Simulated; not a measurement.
The numbers below are computed, except where a source is named.
All-electron atom: Bh10+ in [Rn] 5f11.

Code: a radial shooting solver on a logarithmic mesh with Libxc functionals. Model: Dirac Kohn-Sham, LDA (Slater exchange, Perdew-Wang correlation), spin-unpolarised, spherical densities, point nucleus; open shells fill j = l - 1/2 first.

Energy parts (hartree):
total: -41837.5980
kinetic: 57803.8046
electron-nucleus: -113566.3627
Hartree: 14540.0441
exchange-correlation: -615.0840

Orbitals (lengths in bohr, moments of r in powers of bohr; <r^-3> diverges for s and p1/2):
1s1/2: occ. 2; eigenvalue (hartree) -6255.086
2s1/2: occ. 2; eigenvalue (hartree) -1248.150
2p1/2: occ. 2; eigenvalue (hartree) -1208.052
2p3/2: occ. 4; eigenvalue (hartree) -898.9557; <r^-3> 62030
3s1/2: occ. 2; eigenvalue (hartree) -334.2292
3p1/2: occ. 2; eigenvalue (hartree) -316.3139
3p3/2: occ. 4; eigenvalue (hartree) -242.3279; <r^-3> 16480
3d3/2: occ. 4; eigenvalue (hartree) -216.3087; <r^-3> 2978
3d5/2: occ. 6; eigenvalue (hartree) -203.0045; <r^-3> 2062
4s1/2: occ. 2; eigenvalue (hartree) -97.13150
4p1/2: occ. 2; eigenvalue (hartree) -88.79055
4p3/2: occ. 4; eigenvalue (hartree) -68.08208; <r^-3> 4721
4d3/2: occ. 4; eigenvalue (hartree) -55.62368; <r^-3> 827.5
4d5/2: occ. 6; eigenvalue (hartree) -52.13676; <r^-3> 553.5
4f5/2: occ. 6; eigenvalue (hartree) -35.73373; <r^-3> 148.2
4f7/2: occ. 8; eigenvalue (hartree) -34.72735; <r^-3> 135.4
5s1/2: occ. 2; eigenvalue (hartree) -28.40474
5p1/2: occ. 2; eigenvalue (hartree) -24.82854
5p3/2: occ. 4; eigenvalue (hartree) -19.05012; <r^-3> 1313
5d3/2: occ. 4; eigenvalue (hartree) -13.97382; <r^-3> 205.5
5d5/2: occ. 6; eigenvalue (hartree) -13.12684; <r^-3> 134.9
6s1/2: occ. 2; eigenvalue (hartree) -9.13865
6p1/2: occ. 2; eigenvalue (hartree) -7.86938
5f5/2: occ. 6; eigenvalue (hartree) -7.20820; <r^-3> 25.93
5f7/2: occ. 5; eigenvalue (hartree) -7.03775; <r^-3> 23.36
6p3/2: occ. 4; eigenvalue (hartree) -6.56010; <r^-3> 296.3

The highest occupied level is 6p3/2 at -178.51 eV. Summed over all electrons, <r^2> = 29.66 bohr^2, which gives a Langevin (diamagnetic) susceptibility term of -23.5 x 10^-6 cm^3/mol. For comparison, the ionisation energy in NIST's Atomic Spectra Database is 198 eV (theoretical). In exact Kohn-Sham theory the highest level is minus the ionisation energy, but local and semilocal functionals leave it too shallow, through self-interaction and a potential that decays too fast; potentials with the right tail come closer.

Beside tabulated values, note that spin-unpolarised runs miss the spin-polarisation part of the exchange energy of open shells.

Time and hardware: the calculation behind this took 0.26 s on one thread (processor not recorded).
